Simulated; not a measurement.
A nudged elastic band was laid between two geometries of H2O + H6OSi2 (12 atoms, charge 0, multiplicity 1).

Method: RKS revPBE-D4/def2-SVP.

```json
{"movable images": "5", "climbing image": "yes", "spring": "5.0 eV/Å²", "optimiser": "quadratic models (default)", "start path": "through a guess of the saddle point", "force threshold": "0.03 eV/Å", "iteration limit": "60", "end points": "relaxed"}
```

First end point:

```xyz
12
Properties=species:S:1:pos:R:3
Si -0.142 0.180 0.109
O -0.323 -0.401 1.698
Si -1.456 -0.250 2.938
H -2.527 -1.299 2.790
H -0.737 -0.456 4.240
H -2.093 1.114 2.909
H 1.283 0.562 -0.132
H -1.012 1.408 -0.008
H -0.633 -0.831 -0.885
O 1.500 -2.260 0.687
H 0.806 -2.899 0.435
H 1.093 -1.822 1.463
```

Last end point:

```xyz
12
Properties=species:S:1:pos:R:3
Si 0.204 -0.477 -0.665
O 0.264 0.068 2.715
Si -1.248 -0.281 3.356
H -2.292 -0.498 2.281
H -1.246 -1.526 4.217
H -1.652 0.894 4.198
H 1.171 0.658 -0.544
H -1.211 -0.004 -0.479
H 0.324 -1.133 -2.016
O 0.662 -1.587 0.553
H 0.194 -2.441 0.533
H 0.589 -0.626 2.094
```

(1) Which bonds break or form, and what moves?

(2) What energy profile does the band end with?

(3) What is the geometry of the highest image?

(4) What are the harmonic wavenumbers there?

The band took 28 iterations and of the order of 14 core-minutes.

## Answers

(1) Bonds broken: Si1–O2, O10–H12. Bonds formed: Si1–O10, O2–H12. H2O + H6OSi2 becomes H4OSi + H4OSi.

(2) It converged. The highest image is number 3 of 0 to 6, 0.99 eV above the first end and 0.93 eV above the last; the last end lies 0.06 eV above the first. A vibrational analysis at the climbing image gives one clearly imaginary mode, 631i cm⁻¹: a first-order saddle point. The orbitals stay closed-shell, which can raise the energy where a bond breaks towards radicals; this wasn't checked here.

| image | path coordinate (Å) | energy (eV) | Si1–O2 (Å) | O10–H12 (Å) | Si1–O10 (Å) |
| --- | --- | --- | --- | --- | --- |
| 0 | 0.00 | 0.00 | 1.70 | 0.98 | 3.00 |
| 1 | 1.50 | 0.00 | 1.70 | 0.98 | 2.97 |
| 2 | 3.00 | 0.08 | 1.71 | 0.98 | 2.84 |
| 3 | 4.50 | 0.99 | 1.99 | 1.15 | 1.92 |
| 4 | 5.51 | 0.22 | 2.63 | 1.70 | 1.73 |
| 5 | 6.53 | 0.08 | 3.18 | 1.81 | 1.71 |
| 6 | 7.54 | 0.06 | 3.42 | 1.82 | 1.71 |

(3) 
```xyz
12
Properties=species:S:1:pos:R:3:forces:R:3
Si 0.012 -0.411 -0.046 0.00 0.00 0.00
O -0.184 -0.491 1.932 0.00 -0.01 0.00
Si -1.364 -0.062 3.046 0.00 0.00 0.00
H -2.702 0.049 2.362 0.00 0.00 0.00
H -1.441 -1.123 4.113 0.00 0.00 0.00
H -1.042 1.257 3.699 0.00 0.00 0.00
H 0.677 0.929 -0.046 0.00 0.00 0.00
H -1.498 -0.385 -0.134 0.00 0.00 0.00
H 0.322 -0.991 -1.426 0.00 0.00 0.00
O 1.218 -1.700 0.706 0.00 0.00 -0.01
H 1.097 -2.607 0.367 0.00 0.00 0.00
H 0.664 -1.418 1.669 0.00 0.01 0.01
```

(4) 631i, 29, 51, 124, 160, 391, 486, 510, 623, 653, 697, 715, 774, 804, 906, 919, 928, 965, 989, 1062, 1095, 1244, 1920, 2023, 2103, 2139, 2147, 2148, 2203, 3722 cm⁻¹.

The run took 8.3 min on 2 threads of Intel(R) Xeon(R) Processor @ 2.50GHz (Skylake/Cascade Lake), on a shared host, peak memory 0.15 GiB.
